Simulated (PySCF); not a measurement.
From one molecule to another.

First species: C₈H₁₆N₂.
SMILES: `C1CC(CCC1)=NNCC`

Second species: C8H16N2.
SMILES: `CCCN(C)/N=C\C1CC1`

Levels: PBE0/pcSseg-1 for HOMO energy, LUMO energy and HOMO–LUMO gap. Geometries: GFN2-xTB. Each structure is a single optimised conformer of the isolated species, non-relativistic unless stated. Electronic properties by PySCF.

The conformers computed, where there is a choice (atom-mapped SMILES and torsion angles):
- `[CH3:1][CH2:2][CH2:3][N:4]([CH3:5])/[N:6]=[CH:7]\[CH:8]1[CH2:9][CH2:10]1`: C1–C2–C3–N4 -177°, C2–C3–N4–C5 -87°, C3–N4–N6–C7 17°, N6–C7–C8–C9 -137°

The conformers of `CCNN=C1CCCCC1` aren't listed.

Values for the first species:

- HOMO energy: -5.81 eV
- LUMO energy: 0.60 eV
- HOMO–LUMO gap: 6.41 eV

**Question.** Estimate the same properties for the second species, and the change in each.

**Answer.** 
```tsv
property	first	second	second less first
HOMO energy	-5.81 eV	-5.48 eV	+0.33 eV
LUMO energy	0.60 eV	0.85 eV	+0.25 eV
HOMO–LUMO gap	6.41 eV	6.33 eV	-0.08 eV
```

Time and hardware: of two timed runs behind this (PBE0/pcSseg-1 NMR shielding; inputs of 26 atoms), the shorter took 3.2 min of wall time and the longer 4 min, on one thread (processor not recorded).
